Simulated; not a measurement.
Relaxation path of C2H8AlN (intended: SMILES NC[CH2][AlH2]) (flat 2D drawing with 0.05 A of noise). Calculation: PBE/def2-TZVP, restricted.

```xyz
12

N     -2.4132    -0.0472     0.0974
C     -0.8931     0.0319    -0.0130
C      0.8566    -0.0304    -0.0642
Al     2.4734     0.0272    -0.0177
H     -3.1518     0.9666    -0.0185
H     -3.1502    -0.9904     0.0631
H     -0.9287    -1.0585     0.0623
H     -0.8637     1.1337     0.0010
H      0.7980    -1.0945    -0.0598
H      0.8051     1.1086     0.0798
H      3.2071    -1.3467    -0.0576
H      3.2606     1.2995    -0.0728
```
Charge 0, spin multiplicity 1.

Energy above the end point at the optimiser's evaluations (trial steps that it rejected included):

(evaluation, kcal/mol): (1, 252.88); (3, 154.01); (4, 126.61); (6, 86.13); (7, 71.73); (9, 46.08); (10, 38.07); (12, 29.16); (14, 21.76); (15, 19.08); (17, 13.42); (18, 9.67); (20, 2.14); (22, 1.17); (23, 0.71); (25, 0.02); (26, 0.04); (28, 0.00); (29, 0.00); (31, 0.00)

Distances along the way (Å):

```csv
evaluation,N1–Al4
1,4.89
7,4.97
13,3.78
19,2.42
25,2.09
31,2.09
```

Outcome: it rearranges (formed N1–Al4); minimum (C1). The intended structure (SMILES NC[CH2][AlH2]) lies 18.4 kcal/mol higher at this level.
